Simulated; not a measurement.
O II, configuration [He] 2s2 2p1 3s2 (not the ground configuration).

Calculated with a radial shooting solver on a logarithmic mesh with Libxc functionals: scalar-relativistic Kohn-Sham, exchange-only LDA, spin-polarised, spherical densities, finite nucleus; open shells are filled with parallel spins first; Fermi nuclear charge, rms radius 2.6991 fm.

Energy parts (eV):
total: -1948.893
kinetic: 1951.730
electron-nucleus: -4438.723
Hartree: 705.183
exchange: -167.084

Orbitals (lengths in bohr, moments of r in powers of bohr; <r^-3> diverges for s and p1/2; r(90%) holds 90 % of the orbital's charge):
| orbital | occ. | eigenvalue (eV) | r(90%) | <r^4> | <r^-3> | <1/r> |
|---|---|---|---|---|---|---|
| 1s up | 1 | -559.6985 | 0.359 | 0.007712 | - | 7.592 |
| 1s down | 1 | -558.3400 | 0.358 | 0.007619 | - | 7.606 |
| 2s up | 1 | -59.2765 | 1.55 | 2.420 | - | 1.476 |
| 2s down | 1 | -56.0426 | 1.57 | 2.611 | - | 1.450 |
| 2p up | 1 | -45.2161 | 1.54 | 2.438 | 8.289 | 1.390 |
| 2p down | 0 | -41.7543 | 1.59 | 2.764 | 7.998 | 1.365 |
| 3s up | 1 | -10.5863 | 4.61 | 191.8 | - | 0.4447 |
| 3s down | 1 | -10.2444 | 4.73 | 211.8 | - | 0.4320 |
| 3p up | 0 | -7.6308 | 5.20 | 307.7 | 0.9314 | 0.3930 |
| 3p down | 0 | -7.3500 | 5.36 | 348.2 | 0.8788 | 0.3806 |
| 3d up | 0 | -4.0264 | 6.42 | 713.4 | 0.06810 | 0.3076 |
| 3d down | 0 | -3.8835 | 6.69 | 839.3 | 0.05609 | 0.2907 |
| 4s up | 0 | -2.9223 | 11.1 | 6413 | - | 0.1787 |
| 4s down | 0 | -2.8836 | 11.2 | 6773 | - | 0.1764 |

The highest occupied level is 3s down at -10.244 eV. The configuration is held as typed, so some empty levels lie below it. Summed over all electrons, <r^2> = 26.28 bohr^2, which gives a Langevin (diamagnetic) susceptibility term of -20.8 x 10^-6 cm^3/mol.

Run time: the calculation behind this needed 0.12 s of wall time on one thread (processor not recorded).
